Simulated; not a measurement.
All-electron atom: At III in [Hg] 6p2 6d1 (not the ground configuration).

All-electron calculation, scalar-relativistic Kohn-Sham, r2SCAN, spin-polarised, spherical densities, finite nucleus; open shells are filled with parallel spins first (spin-orbit coupling, left out, can overturn this in heavy ions); meta-GGA in the generalised Kohn-Sham scheme; Fermi nuclear charge, rms radius 5.5391 fm. Program: a radial shooting solver on a logarithmic mesh with Libxc functionals.

Energy parts (eV):
part                       energy
total                  -622083.12
kinetic                 710250.04
electron-nucleus      -1556545.21
Hartree                 235395.37
exchange-correlation    -11183.31

Orbitals (lengths in bohr, moments of r in powers of bohr; <r^-3> diverges for s and p1/2):
1s up: occ. 1; eigenvalue (eV) -95994.49; <1/r> 107.2
1s down: occ. 1; eigenvalue (eV) -95994.42; <1/r> 107.2
2s up: occ. 1; eigenvalue (eV) -17453.79; <1/r> 25.23
2s down: occ. 1; eigenvalue (eV) -17453.77; <1/r> 25.23
2p up: occ. 3; eigenvalue (eV) -14849.57; <1/r> 21.86; <r^-3> 34190
2p down: occ. 3; eigenvalue (eV) -14849.52; <1/r> 21.86; <r^-3> 34190
3s up: occ. 1; eigenvalue (eV) -4288.194; <1/r> 9.353
3s down: occ. 1; eigenvalue (eV) -4288.169; <1/r> 9.353
3p up: occ. 3; eigenvalue (eV) -3546.337; <1/r> 8.382; <r^-3> 8061
3p down: occ. 3; eigenvalue (eV) -3546.302; <1/r> 8.381; <r^-3> 8061
3d up: occ. 5; eigenvalue (eV) -2821.591; <1/r> 7.832; <r^-3> 952.0
3d down: occ. 5; eigenvalue (eV) -2821.548; <1/r> 7.832; <r^-3> 952.0
4s up: occ. 1; eigenvalue (eV) -1034.627; <1/r> 4.038
4s down: occ. 1; eigenvalue (eV) -1034.552; <1/r> 4.038
4p up: occ. 3; eigenvalue (eV) -790.6790; <1/r> 3.615; <r^-3> 2020
4p down: occ. 3; eigenvalue (eV) -790.6054; <1/r> 3.615; <r^-3> 2020
4d up: occ. 5; eigenvalue (eV) -517.3266; <1/r> 3.256; <r^-3> 213.6
4d down: occ. 5; eigenvalue (eV) -517.2406; <1/r> 3.256; <r^-3> 213.6
4f up: occ. 7; eigenvalue (eV) -218.8388; <1/r> 2.881; <r^-3> 44.91
4f down: occ. 7; eigenvalue (eV) -218.7383; <1/r> 2.882; <r^-3> 44.93
5s up: occ. 1; eigenvalue (eV) -212.0090; <1/r> 1.733
5s down: occ. 1; eigenvalue (eV) -211.7488; <1/r> 1.732
5p up: occ. 3; eigenvalue (eV) -141.7295; <1/r> 1.495; <r^-3> 405.7
5p down: occ. 3; eigenvalue (eV) -141.5431; <1/r> 1.494; <r^-3> 404.9
5d up: occ. 5; eigenvalue (eV) -62.6474; <1/r> 1.174; <r^-3> 31.09
5d down: occ. 5; eigenvalue (eV) -62.3183; <1/r> 1.180; <r^-3> 31.37
6s up: occ. 1; eigenvalue (eV) -40.9199; <1/r> 0.6821
6s down: occ. 1; eigenvalue (eV) -38.5568; <1/r> 0.7050
6p up: occ. 2; eigenvalue (eV) -26.2436; <1/r> 0.5468; <r^-3> 53.25
6p down: occ. 0; eigenvalue (eV) -22.9199; <1/r> 0.5662; <r^-3> 59.10
6d up: occ. 1; eigenvalue (eV) -11.6324; <1/r> 0.3640; <r^-3> 2.850

The highest occupied level is 6d up at -11.632 eV. The configuration is held as typed, so some empty levels lie below it. Spin moment in Bohr magnetons: 3. The electron density at the nucleus is 3.806e+06 e/bohr^3 (large components only). The spin density at the nucleus is -43.21 e/bohr^3 (1s -1.83, 2s 0.51, 3s 1.15, 4s 1.45, 5s 4.26, 6s -48.75). The density falls to 0.001 e/bohr^3 at r = 4.44 bohr. Summed over all electrons, <r^2> = 61.16 bohr^2, which gives a Langevin (diamagnetic) susceptibility term of -48.4 x 10^-6 cm^3/mol.

Timing: the calculation behind this took 0.38 s (wall time) on one thread (processor not recorded).
